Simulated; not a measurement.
Input:

Input:
```yaml
crystal:
  periodic: [false, false, false]
  atoms:
    - {symbol: Cs, position_ang: [-0.00000000, -0.00000000, -0.69879311]}
    - {symbol: Cl, position_ang: [0.00000000, 0.00000000, 2.26080125]}
basis:
  gaussian:
    orbitals: def2-TZVPD
hamiltonian:
  xc: {name: B2GP-PLYP}
magnetization: {spin_polarized: false}
correlation: {electrons: outside_noble_gas}
```

Predict the final energy.

-480.13856 Eh (B2GP-PLYP/def2-TZVPD). The basis has 78 functions.
